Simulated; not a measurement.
Lr3+, 100 electrons, occupied as [Rn] 5f14.

All-electron calculation, Dirac Kohn-Sham, LDA (Slater exchange, Perdew-Zunger correlation), spin-unpolarised, spherical densities, finite nucleus; Fermi nuclear charge, rms radius 5.95 fm (estimated from 0.836 A^(1/3) + 0.57 fm). Program: a radial shooting solver on a logarithmic mesh with Libxc functionals.

Energy parts (hartree):
total: -37706.8271
kinetic: 49603.2727
electron-nucleus: -100468.1858
Hartree: 13733.5488
exchange-correlation: -575.4628

Orbitals (lengths in bohr, moments of r in powers of bohr):
orbital  occ.  eigenvalue (hartree)      <r^2>  small-component weight
1s1/2       2             -5628.843  0.0001873                1.66e-01
2s1/2       2             -1100.450   0.002703                4.02e-02
2p1/2       2             -1067.793   0.001801                4.06e-02
2p3/2       4             -817.0566   0.002953                3.25e-02
3s1/2       2             -288.0499    0.01762                1.40e-02
3p1/2       2             -272.5518    0.01558                1.40e-02
3p3/2       4             -213.1075    0.02158                1.16e-02
3d3/2       4             -188.6453    0.01595                1.15e-02
3d5/2       6             -177.4940    0.01751                1.10e-02
4s1/2       2             -78.63155    0.07995                5.32e-03
4p1/2       2             -71.30126    0.07841                5.23e-03
4p3/2       4             -54.94273     0.1037                4.29e-03
4d3/2       4             -43.37354     0.1001                4.08e-03
4d5/2       6             -40.52250     0.1077                3.87e-03
4f5/2       6             -25.26245    0.09576                3.52e-03
4f7/2       8             -24.45638    0.09918                3.44e-03
5s1/2       2             -19.12838     0.3213                1.90e-03
5p1/2       2             -16.02399     0.3395                1.80e-03
5p3/2       4             -11.65077     0.4501                1.43e-03
5d3/2       4              -7.10991     0.5359                1.20e-03
5d5/2       6              -6.47034     0.5807                1.12e-03
6s1/2       2              -3.53921      1.541                4.64e-04
6p1/2       2              -2.58760      1.885                3.78e-04
6p3/2       4              -1.89585      2.733                2.57e-04
5f5/2       6              -1.43195      1.136                6.42e-04
5f7/2       8              -1.33355      1.218                6.07e-04

The highest occupied level is 5f7/2 at -36.288 eV. The electron density at the nucleus is 1.567e+07 e/bohr^3.

The calculation behind this took 0.19 s (wall time) on one thread (processor not recorded).
